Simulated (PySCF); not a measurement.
B3LYP has the VWN-RPA correlation part, as in Gaussian. Excitations are Tamm–Dancoff values on a coarser integration grid. The basis has no diffuse functions, so Rydberg states are missing or too high.

Cartesian coordinates (Å):
```xyz
28

C     -2.9376     0.3024    -0.5126
C     -1.6471     0.1166    -0.1791
C     -0.9620    -1.1981    -0.3203
C     -1.3172    -2.1364    -1.2123
C      0.1832    -1.4299     0.6206
C      0.0314    -2.2021     1.7083
C      1.4581    -0.7544     0.2518
C      2.6633    -1.2283     0.6180
C      1.3529     0.4530    -0.6235
C      2.0448     0.5245    -1.7749
C      0.4640     1.5658    -0.1789
C      0.8447     2.8495    -0.3254
C     -0.8548     1.2279     0.4313
C     -1.3271     1.8978     1.4980
H     -3.5579    -0.5200    -0.8761
H     -3.4029     1.2863    -0.4239
H     -2.1190    -1.9670    -1.9352
H     -0.7966    -3.0959    -1.2489
H     -0.9205    -2.6978     1.9113
H      0.8410    -2.3452     2.4282
H      3.5786    -0.6937     0.3558
H      2.7641    -2.1585     1.1819
H      2.6953    -0.2944    -2.0896
H      1.9522     1.3874    -2.4383
H      1.8359     3.1048    -0.7060
H      0.1726     3.6708    -0.0676
H     -2.2954     1.6446     1.9350
H     -0.7438     2.6904     1.9723
```
Charge 0, multiplicity 1.

Problem. What is the computed S1–T1 gap (TDA), T1 excitation (TDA) and HOMO–LUMO gap (PySCF 2.14.0 with B3LYP-D3(BJ)/def2-SVP)?

Solution. 
| Property | Value |
|---|---|
| S1–T1 gap (TDA) | 1.28 eV |
| T1 excitation (TDA) | 2.99 eV |
| HOMO–LUMO gap | 4.82 eV |
